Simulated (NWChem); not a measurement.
System: InH₂OCl₃; SMILES of its parts O.[In]([Cl])([Cl])[Cl]

```xyz
7

In    -0.0006     0.0725     0.0913
Cl     2.0209    -1.0741     0.4477
Cl    -0.0218     2.4019     0.0935
Cl    -1.9997    -1.1122     0.4495
O      0.0027    -0.6083    -2.1072
H     -0.7685    -1.1835    -2.2276
H      0.7839    -1.1690    -2.2317
```
Atoms are numbered in this order, from 1.

Results from NWChem. Medium grid unless said otherwise, to which SCAN and Minnesota functionals are sensitive. Geometry: optimised at PBE0/def2-SVP. Not confirmed as a minimum by frequencies. def2 effective core potentials on In; no spin-orbit coupling. B3LYP is NWChem's, with the RPA form of VWN correlation. Total energies of different functionals are on different scales.

| level | energy (Ha) | highest occupied level (eV) | orbital gap (eV) | dipole (D) |
|---|---|---|---|---|
| B3LYP/def2-SVP | -1646.9461 | -8.38 | 6.07 | 4.08 |
| PBE/def2-SVP | -1646.1910 | -7.28 | 4.33 | 4.07 |
| PW91/def2-SVP | -1646.8558 | -7.33 | 4.29 | 4.06 |
| MN15/def2-SVP | -1645.9632 | -9.43 | 7.84 | 4.18 |
| HCTH/407/def2-SVP | -1647.5733 | -7.50 | 4.39 | 4.07 |
| LDA (Slater exchange, VWN5)/def2-SVP | -1641.5302 | -7.37 | 4.16 | 4.11 |
| RPBE/def2-SVP | -1646.7500 | -7.25 | 4.40 | 4.06 |
| OLYP/def2-SVP | -1647.0750 | -7.18 | 4.44 | 4.04 |
| r2SCAN/def2-SVP | -1646.7958 | -7.73 | 4.91 | 4.16 |
